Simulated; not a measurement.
Values are calculated unless marked as measured or tabulated.
The nobelium ion No36+, 66 electrons, occupied as [Kr] 4d10 4f14 5s1.5 5p4.5 (fractional occupations, a model configuration). Code: a radial shooting solver on a logarithmic mesh with Libxc functionals. Model: scalar-relativistic Kohn-Sham, PBE, spin-polarised, spherical densities, finite nucleus; open shells are filled with parallel spins first (spin-orbit coupling, left out, can overturn this in heavy ions); Fermi nuclear charge, rms radius 5.9 fm (estimated from 0.836 A^(1/3) + 0.57 fm).

Normalised radial functions P(r) = r R(r), r in bohr:

```
   r/bohr * 5s down, o 5p down (the largest magnitude, 1.72, reaches the edge; | marks zero, & curves that meet)
 0.001071                             o   *
 0.001395                             o   *
 0.001802                             o    *
 0.002327                             |o   *
  0.00303                             |o    *
 0.003914                             |o    *
 0.005056                             | o   *
 0.006584                             |  o *
 0.008505                             |   &
  0.01107                             |*   o
  0.01431                           * |     o
  0.01848                        *    |       o
  0.02406                     *       |       o
  0.03108                    *        |       o
  0.04015                      *      |    o
  0.05228                            *o
  0.06753                      o      |      *
  0.08794                  o          |           *
   0.1136                   o         |        *
   0.1467                          *  o
   0.1911              *              |           o
   0.2468               *             |               o
   0.3214                             |  *o
   0.4151              o              |                     *
   0.5363   o                         |                          *
   0.6983         o                   |                *
    0.902                    o        |     *
    1.165                           o |*
    1.517                             &
```

5s down: eigenvalue -1512.2 eV, 4 radial nodes at r = 0.0126, 0.0534, 0.139, 0.310 bohr, <r> = 0.510 bohr, 90 % of the charge inside 0.710 bohr. 5p down: eigenvalue -1314.7 eV, 3 radial nodes at r = 0.0518, 0.147, 0.339 bohr, <r> = 0.558 bohr, 90 % of the charge inside 0.780 bohr.

Time and hardware: the run behind this took 0.27 s on one thread (processor not recorded).
